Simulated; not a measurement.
Program: an electronic-structure code. Geometries: PBE0-D4/def2-TZVP. ΔE: electronic, gas phase. CCSD(T)/CBS is the MP2 limit (def2-TZVPP, def2-QZVPP) plus CCSD(T) − MP2 in def2-TZVPP, frozen cores. Functionals use def2-TZVPP. B3LYP here is the variant with VWN-RPA as its local correlation; programs differ in this. Elements past krypton have def2 core potentials. For Sn outer-core shells are correlated without core-valence functions, which leaves a few kJ/mol of doubt a bond. One conformer a species, not always the lowest.

`C[SiH](O)[SnH3]` + `C[B-]1(F)OC(C(F)(F)F)=CC(C(F)(F)F)=[O+]1` → `C[SiH](F)[SnH3]` + `C[B-]1(O)OC(C(F)(F)F)=CC(C(F)(F)F)=[O+]1`  (redistribution)

Is it downhill or uphill in electronic energy at CCSD(T)/CBS, and by how much? (Best estimate.)

The calculation gave: Nearly level: ΔE = +0.9 kJ/mol.

What do these levels give: r2SCAN-D4, PBE0-D4, B3LYP-D4, ωB97X-V, ωB97M-V, PBE, r2SCAN, HF/def2-TZVPP, CCSD/def2-TZVPP, CCSD(T)/def2-TZVPP, MP2/def2-QZVPP, MP2/CBS(def2)? (Estimate.)

The calculation gave: r2SCAN-D4 4.0, PBE0-D4 3.5, B3LYP-D4 2.4, ωB97X-V 2.0, ωB97M-V 1.7, PBE 3.5, r2SCAN 4.4, HF/def2-TZVPP 6.2, CCSD/def2-TZVPP 2.9, CCSD(T)/def2-TZVPP 2.2, MP2/def2-QZVPP -0.6, MP2/CBS(def2) -0.9 kJ/mol.

Largest T1 diagnostic among the species: 0.015.

In def2-TZVPP, CCSD(T) changes the Hartree–Fock value by −4.0 kJ/mol (the triples alone add −0.7 kJ/mol) and MP2 changes it by −5.7 kJ/mol.

Wall-clock times of runs on species here (11 to 21 atoms): PBE0-D4/def2-TZVPP single point (4 runs), 2.3 to 7 s each on 4 to 11 threads, plus one NVIDIA H100 GPU for 2 of the runs; CCSD(T)/def2-TZVPP single point (4 runs), 1.9 to 4.8 min each on 4 to 11 threads, plus one NVIDIA H100 GPU for 2 of the runs. They ran on various AMD EPYC and Arm Neoverse processors. The hosts were shared, so the times are rough. The program was a development build.
